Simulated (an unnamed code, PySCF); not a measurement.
Gas-phase reaction 5 R1 + R2 → P1 + 2 P2 + P3 + 2 P4, each structure at its B3LYP-D3(BJ)/def2-TZVP stationary point, reached from a drawn start (curvature not checked).
P1, CH4 (SMILES C) (charge 0, multiplicity 1):
```xyz
5

C      0.0000     0.0000     0.0000
H      0.6289     0.6289     0.6289
H     -0.6289    -0.6289     0.6289
H      0.6289    -0.6289    -0.6289
H     -0.6289     0.6289    -0.6289
```
R1, H2 (SMILES [H][H]) (charge 0, multiplicity 1):
```xyz
2

H      0.000     0.000     0.372
H      0.000     0.000    -0.372
```
P2: HCl (SMILES Cl), charge 0, multiplicity 1.
P3: NH3 (SMILES N), charge 0, multiplicity 1.
P4: SiH4 (SMILES [SiH4]), charge 0, multiplicity 1.
R2, CH7Cl2NSi2 (SMILES C[Si](Cl)(Cl)N[SiH3]) (charge 0, multiplicity 1, Z-matrix in Å and degrees):
```
N
H 1 1.0115
Si 1 1.7041 2 115.22
Si 1 1.7438 2 114.44 3 171.19
H 4 1.4789 1 111.40 2 120.43
H 4 1.4790 5 108.55 1 -123.48
H 4 1.4810 5 109.41 6 -119.61
C 3 1.8500 1 113.81 2 -52.12
H 8 1.0902 3 110.69 1 179.39
H 8 1.0909 9 108.95 3 -121.20
H 8 1.0922 9 108.14 10 -117.98
Cl 3 2.0623 1 105.90 2 -173.85
Cl 3 2.0710 1 111.31 2 69.63
```

P less R. No zero-point or thermal terms. One arrangement of each flexible species, with no search for the lowest.

Cores are frozen in the correlated methods. CBS: X⁻³ extrapolation of the correlation energy, Hartree–Fock from the larger set.

The values were computed with the unnamed code with Gaussian orbitals; PySCF for the D3/D4 terms. All values are computed, each at the level named.

The comparison value is 52.84 kcal/mol (MP2/CBS(cc-pV(T+d)Z, cc-pV(Q+d)Z) + ΔCCSD(T)/cc-pV(T+d)Z). It is a level with limits of its own, not the exact answer.

Task: Order these levels by how close they come to the comparison value for the reaction energy, closest first: PBE-D4/def2-TZVPP, r2SCAN/def2-TZVPP, revPBE-D3(BJ)/def2-TZVPP, PBE-D3(BJ)/def2-TZVPP, revPBE/def2-TZVPP. Give each level's value less the comparison value.

Result: revPBE-D3(BJ)/def2-TZVPP (0.05 kcal/mol), r2SCAN/def2-TZVPP (0.74 kcal/mol), PBE-D4/def2-TZVPP (-1.92 kcal/mol), PBE-D3(BJ)/def2-TZVPP (-3.07 kcal/mol), revPBE/def2-TZVPP (-12.48 kcal/mol)
